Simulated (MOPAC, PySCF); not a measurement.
Acid–base and redox partners of c1ccncc1. All species are isolated molecules in the gas phase. One relaxed conformer stands for each flexible species; it need not be the lowest. Strings in code marks are SMILES.

Quantity: electronic energy of isomers of C5H6N (charge +1) relative to `c1cc[nH+]cc1`, in kJ/mol. Semi-empirical values (MOPAC) are differences of heats of formation.

Level 1: PBE/6-31G* // PBE0-D4/def2-TZVP (PySCF)
Level 2: frozen-core MP2/6-31G* // PBE0-D4/def2-TZVP (PySCF)
Level 3: HF/6-31G* // PBE0-D4/def2-TZVP (PySCF)
Level 4: PM3 // PBE0-D4/def2-TZVP (MOPAC)

| species | level 2 | level 3 | level 4 |
|---|---|---|---|
| `C1=CN=C[CH+]C1` (not the most basic site) | 292.5 | 291.6 | 194.2 |
| `C1=CN=CC[CH+]1` (not the most basic site) | 242.5 | 199.6 | 165.2 |
| `C1=CC[N+]C=C1` (not the most basic site) | 267.0 | 249.7 | 189.8 |

Problem. What does level 1 give for each, and how far do the other levels lie from it on average?

Solution. 
- `C1=CN=C[CH+]C1` (not the most basic site): 255.7
- `C1=CN=CC[CH+]1` (not the most basic site): 212.3
- `C1=CC[N+]C=C1` (not the most basic site): 233.3
Mean absolute difference from level 1, which has limits of its own, over these rows (drawn at random from the members that have all these levels): level 2 33.55 kJ/mol, level 3 21.66 kJ/mol, level 4 50.7 kJ/mol.
